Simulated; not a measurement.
Program: an electronic-structure code.

Input:

```yaml
crystal:
  periodic: [false, false, false]
  atoms:
    - { symbol: C, position_ang: [-0.687013, 2.117929, 0.36252] }
    - { symbol: Si, position_ang: [-0.69925, 0.295992, -0.114293] }
    - { symbol: S, position_ang: [1.307917, -0.451776, 0.21109] }
    - { symbol: Sb, position_ang: [0.906358, -2.800702, -0.496265] }
    - { symbol: H, position_ang: [-0.402872, 2.241882, 1.426452] }
    - { symbol: H, position_ang: [0.035798, 2.681677, -0.260297] }
    - { symbol: H, position_ang: [-1.693984, 2.55932, 0.215756] }
    - { symbol: H, position_ang: [-1.107937, 0.126552, -1.556364] }
    - { symbol: H, position_ang: [-1.696941, -0.464889, 0.722846] }
    - { symbol: H, position_ang: [2.397219, -2.891862, -1.385642] }
    - { symbol: H, position_ang: [-0.537013, 2.217929, 0.36252] }
basis:
  gaussian: { orbitals: def2-SVP }
hamiltonian:
  xc: pbe
  dispersion: d4
neb:
  order_check: false
  images: 5
  f_tol: 0.05
  max_iterations: 8
  initial_path: idpp
  final_atoms:
    - { symbol: C, position_ang: [-0.71375337, 1.96646494, 0.31334304] }
    - { symbol: Si, position_ang: [-0.32677303, 0.1553927, -0.04299665] }
    - { symbol: S, position_ang: [1.76026354, -0.17497792, 0.4297399] }
    - { symbol: Sb, position_ang: [1.95717776, -2.58030403, -0.1374621] }
    - { symbol: H, position_ang: [-0.53526194, 2.20575515, 1.38063211] }
    - { symbol: H, position_ang: [-0.08176638, 2.63320631, -0.30659542] }
    - { symbol: H, position_ang: [-1.77755799, 2.1803665, 0.08112802] }
    - { symbol: H, position_ang: [-0.58643478, -0.17125145, -1.49188026] }
    - { symbol: H, position_ang: [-1.19583745, -0.7508284, 0.79239741] }
    - { symbol: H, position_ang: [1.08955852, -2.46535824, -1.64420839] }
    - { symbol: H, position_ang: [0.47558513, -3.05556457, 0.64650134] }
```

Launched with:

```bash
$ dft run input.yaml --threads 2 --pin off --max-ram 3072MiB --backend cpu --events-out ev --progress --plain --runs-dir out
```

Problem. Is this a sound run?

Solution. The last atom was typed 0.18 Å from the first. The program accepted the input, but its numbers aren't properties of this system. It did not converge within its limit.

```
WARN: NEB end point (image 0): max|allowed force component| = 1.649e3 eV/Å (the criterion of neb.relax_end_points is 1.000e-2). That is over neb.f_tol: it is no minimum, so the barrier can be far off. Relax it first
NEB end point (image 6): max|allowed force component| = 1.243e-2 eV/Å (the criterion of neb.relax_end_points is 1.000e-2)
NEB iter   1: max|band force component| = 3.720e0 eV/Å  barrier→ = 0.0000 eV  barrier← = 235.4604 eV  Δτ_max = 0.2000 Å  (536 SCF iters)
NEB iter   2: max|band force component| = 3.232e0 eV/Å  barrier→ = 0.0000 eV  barrier← = 235.4604 eV  Δτ_max = 0.2000 Å  (297 SCF iters)
NEB iter   3: max|band force component| = 2.001e0 eV/Å  barrier→ = 0.0000 eV  barrier← = 235.4604 eV  Δτ_max = 0.2000 Å  (286 SCF iters)
NEB iter   4: max|band force component| = 2.340e0 eV/Å  barrier→ = 0.0000 eV  barrier← = 235.4604 eV  Δτ_max = 0.1018 Å  (272 SCF iters)
NEB iter   5: max|band force component| = 2.079e0 eV/Å  barrier→ = 0.0000 eV  barrier← = 235.4604 eV  Δτ_max = 0.1012 Å  (210 SCF iters)
NEB iter   6: max|band force component| = 1.892e0 eV/Å  barrier→ = 0.0000 eV  barrier← = 235.4604 eV  Δτ_max = 0.2000 Å  (177 SCF iters)
NEB iter   7: max|band force component| = 1.418e0 eV/Å  barrier→ = 0.0000 eV  barrier← = 235.4604 eV  Δτ_max = 0.1012 Å  (160 SCF iters)
NEB iter   8: max|band force component| = 1.928e0 eV/Å  barrier→ = 0.0000 eV  barrier← = 235.4604 eV  Δτ_max = 0.0501 Å  (142 SCF iters)
Error: NEB band did not converge after 8 iterations: max|band force component| = 1.93e0 eV/Å (threshold 5.0e-2); raise `neb.max_iterations` in a new run, which can start from the last band evaluated (`neb.initial_path`, with `crystal.atoms` and `neb.final_atoms` set to its first and last images), …
```

Run time: the PBE-D4/def2-SVP path search behind this (11 atoms in its input) lasted 61 s of wall time on 2 threads of Intel Xeon 6975P-C (Granite Rapids), with a peak memory of 0.25 GiB. The host was shared, so the time is rough. The program was a development build.
